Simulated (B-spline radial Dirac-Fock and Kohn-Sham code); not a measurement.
K-line shifts caused by a second vacancy in Lr³⁺

System: the Lr³⁺ ion in the configuration 1s2 2s2 2p6 3s2 3p6 3d10 4s2 4p6 4d10 4f14 5s2 5p6 5d10 5f13 6s2 6p6 7p1 (an excited configuration).

The run's input, task.json:

```json
{"items": [{
  "Z": 103,
  "q": 3,
  "cfg": [[1, 0, 2], [2, 0, 2], [2, 1, 6], [3, 0, 2], [3, 1, 6], [3, 2, 10], [4, 0, 2], [4, 1, 6], [4, 2, 10], [4, 3, 14], [5, 0, 2], [5, 1, 6], [5, 2, 10], [5, 3, 13], [6, 0, 2], [6, 1, 6], [7, 1, 1]],
  "A": 266,
  "rrms": 5.9465,
  "do": ["binding", "quiet", "double"]
}]}
```

Run with: `python xray_run.py task.json out`

The computed values come from an atomic code on a B-spline grid: Dirac-Fock (average of configuration) total-energy differences with a finite nucleus, the Breit interaction including its frequency dependence, and self-energy and vacuum-polarisation corrections. Each two-hole energy is an average over J within one jj subconfiguration, not an observable level; in light atoms, where LS coupling holds, the j-resolved values are not observed lines, and for a K spectator the Kα1 hypersatellite is nearly forbidden. No correlation.

Lines without a spectator: Kα2 (K-L2) 123854.0 eV, Kα1 (K-L3) 130598.8 eV, Kβ3 (K-M2) 145474.8 eV, Kβ1 (K-M3) 147086.0 eV. Shifts in eV with one spectator hole (a dash: not computed, or left out as unreliable):

```
spectator hole      Kα2      Kα1      Kβ3      Kβ1
        K (1s)  +1739.2  +2029.8  +2304.7  +2375.4
    L2 (2p1/2)   +265.0   +408.3        –   +657.7
    L3 (2p3/2)   +117.8   +159.2   +348.5        –
    M2 (3p1/2)        –    +73.5   +114.9   +139.3
    M3 (3p3/2)   +21.47        –    +68.6    +74.9
    M4 (3d3/2)    +5.22    +4.51        –        –
    M5 (3d5/2)    -1.30    +5.70        –        –
```
